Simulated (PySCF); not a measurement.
# Two-dimensional NMR puzzle

Compound of formula C$_{8}$H$_{11}$N. Correlations simulated from computed shifts and the bond graph:

HSQC (one-bond C–H):
```csv
δH,δC
7.72,135.4
7.60,133.6
7.54,132.7
3.68,63.1
2.76,40.7
```

COSY cross peaks (H two or three bonds apart, from the bond graph; peaks can be absent where the dihedral angle is near 90°):
```csv
δH,δH
7.72,7.60
7.60,7.54
```

HMBC (two and three bonds, from the bond graph):
```csv
δH,δC
7.72,"147.0, 135.4, 133.6, 132.7, 63.1"
7.60,"147.0, 135.4, 133.6, 132.7"
7.54,"135.4, 133.6"
3.68,"147.0, 135.4, 40.7"
2.76,63.1
```

Carbons without hydrogens: δ 147.0.

PySCF 2.14 calculation with σ from GIAO-PBE0/pcSseg-1 and GFN2-xTB geometry; a single conformation, no relativistic terms, no solvent, averaged over atoms made equivalent by symmetry, fast rotation or ring inversion.

δ = σ(ref) − σ, references computed at the same level: TMS for ¹H (σref 31.72) and ¹³C (σref 186.93).

Exchangeable hydrogens are left out of these lists.

Task: Which molecule is this?

Result: `CNCc1ccccc1`.

Atoms are numbered as in `[CH3:1][NH:2][CH2:3][c:4]1[cH:5][cH:6][cH:7][cH:8][cH:9]1`. Each H is labelled by its parent atom.

δC 147.0 is C4, a substituted aromatic carbon. δC 135.4 is C5/C9, an aromatic CH (δH 7.72). δC 133.6 is C6/C8, an aromatic CH (δH 7.60). δC 132.7 is C7, an aromatic CH (δH 7.54). δC 63.1 is C3, an sp3 CH2 bonded to N, on an aromatic ring (δH 3.68). δC 40.7 is C1, a methyl carbon bonded to N (δH 2.76). HMBC from δH 7.72 reaches the proton-free carbon C4. HMBC from δH 7.60 reaches the proton-free carbon C4. HMBC from δH 3.68 reaches the proton-free carbon C4. COSY links 7.72–7.60, 7.60–7.54.

This is the structure that produced the data.

OH and NH positions are those of a molecule without intermolecular hydrogen bonds; in solution they move with solvent, concentration and temperature, and exchange usually removes their couplings. Shifts are as computed. Against solution values, carbons near 30 ppm lie about +3 ppm off and those near 130 ppm about +5 ppm. Of 1211 compounds with measured shifts, 218 miss one by over three times the rms of a fit or turn the order of signals round; such compounds aren't used in these exercises.

Run time: the PBE0/pcSseg-1 NMR shielding run behind this (20 atoms in its input) took 40 s on one thread (processor not recorded).
